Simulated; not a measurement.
Geometry optimisation, DFT PBE-D3(BJ), scalar-relativistic, plane waves, PAW.

The input (input.yaml):

```yaml
crystal:
  lattice:
    - [7.67918, 0.0, 0.0]
    - [0.0, 15.358359, 0.0]
    - [0.0, 0.0, 19.79802]
  atoms:
    - { symbol: H, position: [0.40939201, 0.0, 0.0505101] }
    - { symbol: H, position: [0.09060797, 0.0, 0.0505101] }
    - { symbol: H, position: [0.90939198, 0.0, 0.0505101] }
    - { symbol: H, position: [0.59060795, 0.0, 0.0505101] }
    - { symbol: H, position: [0.40939201, 0.25, 0.0505101] }
    - { symbol: H, position: [0.09060797, 0.25, 0.0505101] }
    - { symbol: H, position: [0.90939198, 0.25, 0.0505101] }
    - { symbol: H, position: [0.59060795, 0.25, 0.0505101] }
    - { symbol: H, position: [0.40939201, 0.50000001, 0.0505101] }
    - { symbol: H, position: [0.09060797, 0.50000001, 0.0505101] }
    - { symbol: H, position: [0.90939198, 0.50000001, 0.0505101] }
    - { symbol: H, position: [0.59060795, 0.50000001, 0.0505101] }
    - { symbol: H, position: [0.40939201, 0.75000001, 0.0505101] }
    - { symbol: H, position: [0.09060797, 0.75000001, 0.0505101] }
    - { symbol: H, position: [0.90939198, 0.75000001, 0.0505101] }
    - { symbol: H, position: [0.59060795, 0.75000001, 0.0505101] }
    - { symbol: Si, position: [0.24999999, 0.0, 0.09422659] }
    - { symbol: Si, position: [0.74999997, 0.0, 0.09422659] }
    - { symbol: Si, position: [0.24999999, 0.25, 0.09422659] }
    - { symbol: Si, position: [0.74999997, 0.25, 0.09422659] }
    - { symbol: Si, position: [0.24999999, 0.50000001, 0.09422659] }
    - { symbol: Si, position: [0.74999997, 0.50000001, 0.09422659] }
    - { symbol: Si, position: [0.24999999, 0.75000001, 0.09422659] }
    - { symbol: Si, position: [0.74999997, 0.75000001, 0.09422659] }
    - { symbol: Si, position: [0.24999999, 0.125, 0.16279406] }
    - { symbol: Si, position: [0.74999997, 0.125, 0.16279406] }
    - { symbol: Si, position: [0.24999999, 0.37500001, 0.16279406] }
    - { symbol: Si, position: [0.74999997, 0.37500001, 0.16279406] }
    - { symbol: Si, position: [0.24999999, 0.62500001, 0.16279406] }
    - { symbol: Si, position: [0.74999997, 0.62500001, 0.16279406] }
    - { symbol: Si, position: [0.24999999, 0.87500002, 0.16279406] }
    - { symbol: Si, position: [0.74999997, 0.87500002, 0.16279406] }
    - { symbol: Si, position: [0.0, 0.125, 0.23136152] }
    - { symbol: Si, position: [0.49999998, 0.125, 0.23136152] }
    - { symbol: Si, position: [0.0, 0.37500001, 0.23136152] }
    - { symbol: Si, position: [0.49999998, 0.37500001, 0.23136152] }
    - { symbol: Si, position: [0.0, 0.62500001, 0.23136152] }
    - { symbol: Si, position: [0.49999998, 0.62500001, 0.23136152] }
    - { symbol: Si, position: [0.0, 0.87500002, 0.23136152] }
    - { symbol: Si, position: [0.49999998, 0.87500002, 0.23136152] }
    - { symbol: Si, position: [0.0, 0.0, 0.29992898] }
    - { symbol: Si, position: [0.49999998, 0.0, 0.29992898] }
    - { symbol: Si, position: [0.0, 0.25, 0.29992898] }
    - { symbol: Si, position: [0.49999998, 0.25, 0.29992898] }
    - { symbol: Si, position: [0.0, 0.50000001, 0.29992898] }
    - { symbol: Si, position: [0.49999998, 0.50000001, 0.29992898] }
    - { symbol: Si, position: [0.0, 0.75000001, 0.29992898] }
    - { symbol: Si, position: [0.49999998, 0.75000001, 0.29992898] }
    - { symbol: Si, position: [0.24999999, 0.04845345, 0.36344544] }
    - { symbol: Si, position: [0.74999997, 0.04845345, 0.36344544] }
    - { symbol: Si, position: [0.24999999, 0.20154656, 0.36344544] }
    - { symbol: Si, position: [0.74999997, 0.20154656, 0.36344544] }
    - { symbol: Si, position: [0.24999999, 0.54845346, 0.36344544] }
    - { symbol: Si, position: [0.74999997, 0.54845346, 0.36344544] }
    - { symbol: Si, position: [0.24999999, 0.70154657, 0.36344544] }
    - { symbol: Si, position: [0.74999997, 0.70154657, 0.36344544] }
    - { symbol: F, position: [0.74999997, 0.00960275, 0.44438887] }
    - { symbol: F, position: [0.24999999, 0.24039725, 0.44438887] }
    - { symbol: F, position: [0.74999997, 0.24039725, 0.44438887] }
    - { symbol: F, position: [0.24999999, 0.50960276, 0.44438887] }
    - { symbol: F, position: [0.74999997, 0.50960276, 0.44438887] }
    - { symbol: F, position: [0.24999999, 0.74039726, 0.44438887] }
    - { symbol: F, position: [0.74999997, 0.74039726, 0.44438887] }
    - { symbol: Cu, position: [1.01653335, 0.87007998, 0.42873074] }
basis:
  ecutwfc: 420.0
kpoints:
  mp_grid: { grid: [2, 1, 1] }
hamiltonian:
  xc: pbe
  dispersion: d3bj
  pseudopotentials: { kind: paw, paw: { folder: soft_1 } }
scf:
  occupations: { method: fermi_dirac, width: 0.02 }
  lower_state_search: "off"
relax:
  f_tol: 0.03
  max_steps: 60
  adjacent_minimum: "off"
  constraints:
    - { sites: [0, 1, 2, 3, 4, 5, 6, 7, 8, 9, 10, 11, 12, 13, 14, 15, 16, 17, 18, 19, 20, 21, 22, 23] }
```

Command:

```bash
$ dft run input.yaml --threads 4 --pin off --max-ram 10240MiB --backend cpu --events-out ev --progress --plain --runs-dir out
```

Where does it end, and by what steps?

The forces met the threshold. Limits of this set-up: coarse k mesh, thin slab, slab without dipole correction, a typed lattice constant that wasn't relaxed here. After 21 steps the energy has fallen by 3.000 eV; Cu64 moved furthest, 1.89 Å. Joined: Si49–Cu64 (3.52 → 2.21 Å), F62–Cu64 (2.70 → 2.17 Å).

```csv
step,energy less start (eV),largest force component (eV/Å),accepted
0,0.0000,1.867,yes
1,-1.2817,1.345,yes
2,-1.8336,0.734,yes
3,-2.1630,0.777,yes
4,-2.4216,0.715,yes
5,-2.5713,0.613,yes
6,-2.6961,0.240,yes
7,-2.7555,0.273,yes
8,-2.8086,0.184,yes
9,-2.8562,0.183,yes
10,-2.8992,0.175,yes
11,-2.9330,0.108,yes
12,-2.9512,0.198,yes
13,-2.9608,0.065,yes
14,-2.9625,0.055,yes
15,-2.9652,0.065,yes
16,-2.9775,0.238,yes
17,-2.9907,0.333,yes
18,-2.6368,1.732,no
19,-2.9997,0.089,yes
20,-3.0002,0.040,yes
21,-3.0004,0.010,yes
```

```xyz
64
Lattice="7.6792 0.0000 0.0000 0.0000 15.3584 0.0000 0.0000 0.0000 19.7980" Properties=species:S:1:pos:R:3
H 3.144 0.000 1.000
H 0.696 0.000 1.000
H 6.983 0.000 1.000
H 4.535 0.000 1.000
H 3.144 3.840 1.000
H 0.696 3.840 1.000
H 6.983 3.840 1.000
H 4.535 3.840 1.000
H 3.144 7.679 1.000
H 0.696 7.679 1.000
H 6.983 7.679 1.000
H 4.535 7.679 1.000
H 3.144 11.519 1.000
H 0.696 11.519 1.000
H 6.983 11.519 1.000
H 4.535 11.519 1.000
Si 1.920 0.000 1.865
Si 5.759 0.000 1.865
Si 1.920 3.840 1.865
Si 5.759 3.840 1.865
Si 1.920 7.679 1.865
Si 5.759 7.679 1.865
Si 1.920 11.519 1.865
Si 5.759 11.519 1.865
Si 1.920 1.923 3.159
Si 5.760 1.927 3.148
Si 1.920 5.755 3.274
Si 5.759 5.751 3.299
Si 1.919 9.598 3.160
Si 5.759 9.598 3.164
Si 1.920 13.435 3.240
Si 5.759 13.440 3.235
Si -0.009 1.919 4.456
Si 3.849 1.919 4.456
Si 0.021 5.726 4.703
Si 3.819 5.726 4.703
Si 0.003 9.587 4.482
Si 3.836 9.588 4.483
Si -0.004 13.465 4.610
Si 3.844 13.465 4.610
Si 0.033 0.077 5.881
Si 3.806 0.077 5.881
Si 0.026 3.704 5.981
Si 3.814 3.704 5.981
Si 0.015 7.752 5.963
Si 3.824 7.752 5.963
Si -0.018 11.484 5.879
Si 3.857 11.485 5.879
Si 1.920 0.476 7.219
Si 5.759 0.632 7.063
Si 1.920 2.942 7.213
Si 5.760 3.062 7.130
Si 1.920 8.468 7.171
Si 5.759 8.406 7.129
Si 1.919 10.923 7.053
Si 5.759 10.834 7.100
F 5.758 0.028 8.579
F 1.919 3.559 8.716
F 5.760 3.573 8.675
F 1.919 7.979 8.719
F 5.759 7.900 8.674
F 1.920 11.776 8.523
F 5.760 11.410 8.623
Cu 9.601 13.943 8.368
```

Whether the end is a true minimum wasn't checked by a vibrational analysis.

Time of the run: 4.9 min on 4 threads of Arm Neoverse V2, with other jobs on the host, peak memory 4.3 GiB.
